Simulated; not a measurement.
## Nudged elastic band run: ClFH₄OSi

The input (input.yaml):

```yaml
crystal:
  periodic: [false, false, false]
  atoms:
    - { symbol: Si, position_ang: [-0.75943, -0.677191, 0.084132] }
    - { symbol: F, position_ang: [0.723884, -1.046076, 0.697642] }
    - { symbol: H, position_ang: [-0.688269, -1.052749, -1.351305] }
    - { symbol: H, position_ang: [-1.763794, -1.450005, 0.846784] }
    - { symbol: O, position_ang: [-1.067155, 0.915356, 0.343601] }
    - { symbol: H, position_ang: [1.934672, 0.34946, 0.079092] }
    - { symbol: Cl, position_ang: [2.063996, 1.423667, -0.639042] }
    - { symbol: H, position_ang: [-0.443905, 1.537539, -0.060904] }
basis:
  gaussian: { orbitals: def2-SVP }
hamiltonian:
  xc: r2scan
  dispersion: d4
neb:
  order_check: false
  images: 5
  f_tol: 0.2
  max_iterations: 60
  final_atoms:
    - { symbol: Si, position_ang: [-0.49534483, 0.11503599, 0.03774883] }
    - { symbol: F, position_ang: [1.68141817, -1.88453115, 0.20246346] }
    - { symbol: H, position_ang: [-0.43324393, -0.64371928, -1.23492303] }
    - { symbol: H, position_ang: [-0.6875665, -0.69326674, 1.25507821] }
    - { symbol: O, position_ang: [-1.7096766, 1.23628809, 0.03157514] }
    - { symbol: H, position_ang: [2.079317, -1.04156534, 0.25087403] }
    - { symbol: Cl, position_ang: [1.3594191, 1.1086849, 0.20151098] }
    - { symbol: H, position_ang: [-1.79432342, 1.80307453, -0.74432762] }
  initial_path:
    images:
      - { positions_ang: [[-0.75943, -0.677191, 0.084132], [0.723884, -1.046076, 0.697642], [-0.688269, -1.052749, -1.351305], [-1.763794, -1.450005, 0.846784], [-1.067155, 0.915356, 0.343601], [1.934672, 0.34946, 0.079092], [2.063996, 1.423667, -0.639042], [-0.443905, 1.537539, -0.060904]] }
      - { positions_ang: [[-0.65392479, -0.53422374, 0.06150882], [0.84609689, -1.20597931, 0.5339864], [-0.60251391, -0.94210516, -1.3513175], [-1.44102775, -1.22338284, 1.00180546], [-1.19049756, 0.95389758, 0.26309592], [1.91584625, 0.02479108, 0.11254679], [1.92511476, 1.31734903, -0.40900159], [-0.79909489, 1.60965436, -0.2126243]] }
      - { positions_ang: [[-0.54841958, -0.39125649, 0.03888564], [0.96830979, -1.36588263, 0.3703308], [-0.51675882, -0.83146131, -1.35133], [-1.1182615, -0.99676068, 1.15682692], [-1.31384012, 0.99243917, 0.18259084], [1.8970205, -0.29987785, 0.14600159], [1.78623352, 1.21103106, -0.17896119], [-1.15428478, 1.68176973, -0.3643446]] }
      - { positions_ang: [[-0.44291437, -0.24828923, 0.01626245], [1.09052268, -1.52578594, 0.2066752], [-0.43100373, -0.72081747, -1.3513425], [-0.79549525, -0.77013851, 1.31184838], [-1.43718269, 1.03098075, 0.10208577], [1.87819475, -0.62454677, 0.17945638], [1.64735227, 1.10471309, 0.05107922], [-1.50947467, 1.75388509, -0.5160649]] }
      - { positions_ang: [[-0.46039119, -0.12718082, 0.02342458], [1.28748785, -1.64536768, 0.20527129], [-0.43175046, -0.69511807, -1.31253601], [-0.759519, -0.74451459, 1.29292499], [-1.52801399, 1.09941653, 0.07858222], [1.9452355, -0.76355296, 0.20326226], [1.55137455, 1.10603703, 0.10122314], [-1.60442425, 1.77028157, -0.59215247]] }
      - { positions_ang: [[-0.47786801, -0.00607242, 0.03058671], [1.48445301, -1.76494941, 0.20386737], [-0.4324972, -0.66941868, -1.27372952], [-0.72354275, -0.71889066, 1.2740016], [-1.6188453, 1.16785231, 0.05507868], [2.01227625, -0.90255915, 0.22706815], [1.45539682, 1.10736096, 0.15136706], [-1.69937383, 1.78667805, -0.66824005]] }
      - { positions_ang: [[-0.49534483, 0.11503599, 0.03774883], [1.68141817, -1.88453115, 0.20246346], [-0.43324393, -0.64371928, -1.23492303], [-0.6875665, -0.69326674, 1.25507821], [-1.7096766, 1.23628809, 0.03157514], [2.079317, -1.04156534, 0.25087403], [1.3594191, 1.1086849, 0.20151098], [-1.79432342, 1.80307453, -0.74432762]] }
```

Run as:

```bash
$ dft run input.yaml --threads 2 --pin off --max-ram 3072MiB --backend cpu --events-out ev --progress --plain --runs-dir out
```

Output, in part (warnings, iteration lines, the closing report on the highest movable image, with atoms numbered from 0):

```
NEB end point (image 0): max|allowed force component| = 2.943e-2 eV/Å (the criterion of neb.relax_end_points is 4.000e-2)
NEB end point (image 6): max|allowed force component| = 2.427e-2 eV/Å (the criterion of neb.relax_end_points is 4.000e-2)
NEB iter   1: max|band force component| = 3.821e0 eV/Å  barrier→ = 1.8911 eV  barrier← = 1.3714 eV  Δτ_max = 0.1960 Å  (183 SCF iters)
NEB iter   2: max|band force component| = 1.568e0 eV/Å  barrier→ = 1.5237 eV  barrier← = 1.0040 eV  Δτ_max = 0.1973 Å  (152 SCF iters)
NEB iter   3: max|band force component| = 1.007e0 eV/Å  barrier→ = 1.5090 eV  barrier← = 0.9893 eV  Δτ_max = 0.1063 Å  (155 SCF iters)
NEB iter   4: max|band force component| = 4.196e-1 eV/Å  barrier→ = 1.4430 eV  barrier← = 0.9233 eV  CI = image 3  Δτ_max = 0.1553 Å  (142 SCF iters)
NEB iter   5: max|band force component| = 5.189e-1 eV/Å  barrier→ = 1.4092 eV  barrier← = 0.8894 eV  CI = image 3  Δτ_max = 0.0786 Å  (145 SCF iters)
NEB iter   6: max|band force component| = 1.678e-1 eV/Å  barrier→ = 1.3898 eV  barrier← = 0.8701 eV  CI = image 3  Δτ_max = 0.0000 Å  (280 SCF iters)
Total energy: -25216.99784414 eV, -926.7075780772 hartree
Atom 0 at    -0.466296    -0.329445     0.018539 Å, force    -0.056281     0.016905    -0.073868 eV/Å
Atom 1 at     1.160027    -1.238668     0.535143 Å, force    -0.006206     0.025960     0.053255 eV/Å
Atom 2 at    -0.472425    -0.895419    -1.345166 Å, force     0.015208    -0.005786    -0.039557 eV/Å
Atom 3 at    -1.108159    -1.155926     1.065080 Å, force    -0.014164     0.009361    -0.030690 eV/Å
Atom 4 at    -1.364465     1.052275     0.185834 Å, force     0.079054     0.015388     0.124436 eV/Å
Atom 5 at     1.742193    -0.390533     0.182409 Å, force    -0.009712    -0.016133     0.047991 eV/Å
Atom 6 at     1.552442     1.110313    -0.379953 Å, force    -0.021136     0.039983    -0.065594 eV/Å
Atom 7 at    -1.043319     1.847404    -0.261885 Å, force     0.013237    -0.085680    -0.015975 eV/Å
Dipole moment:    -0.026458    -0.044814    -0.094265 e Å
```

The run converged. The threshold of 0.2 eV/Å is loose, so the images may lie well off the minimum-energy path. The order of the stationary point at the top wasn't checked. The orbitals stay closed-shell, which can raise the energy where a bond breaks towards radicals; this wasn't checked here.

Final band (atoms are numbered from 1 in the order of the input):

```json
{"image": "0", "path coordinate (Å)": "0.00", "energy (eV)": "0.00", "Si1–F2 (Å)": "1.65", "H6–Cl7 (Å)": "1.30", "Si1–Cl7 (Å)": "3.59"}
{"image": "1", "path coordinate (Å)": "0.59", "energy (eV)": "0.15", "Si1–F2 (Å)": "1.66", "H6–Cl7 (Å)": "1.31", "Si1–Cl7 (Å)": "3.35"}
{"image": "2", "path coordinate (Å)": "1.18", "energy (eV)": "0.75", "Si1–F2 (Å)": "1.72", "H6–Cl7 (Å)": "1.36", "Si1–Cl7 (Å)": "2.92"}
{"image": "3", "path coordinate (Å)": "1.77", "energy (eV)": "1.39", "Si1–F2 (Å)": "1.93", "H6–Cl7 (Å)": "1.61", "Si1–Cl7 (Å)": "2.51"}
{"image": "4", "path coordinate (Å)": "2.45", "energy (eV)": "0.98", "Si1–F2 (Å)": "2.35", "H6–Cl7 (Å)": "1.95", "Si1–Cl7 (Å)": "2.22"}
{"image": "5", "path coordinate (Å)": "3.14", "energy (eV)": "0.60", "Si1–F2 (Å)": "2.80", "H6–Cl7 (Å)": "2.16", "Si1–Cl7 (Å)": "2.12"}
{"image": "6", "path coordinate (Å)": "3.83", "energy (eV)": "0.52", "Si1–F2 (Å)": "2.96", "H6–Cl7 (Å)": "2.27", "Si1–Cl7 (Å)": "2.11"}
```

Run time: 93 s on 2 threads of Arm Neoverse V1, on a shared host, peak memory 0.14 GiB.
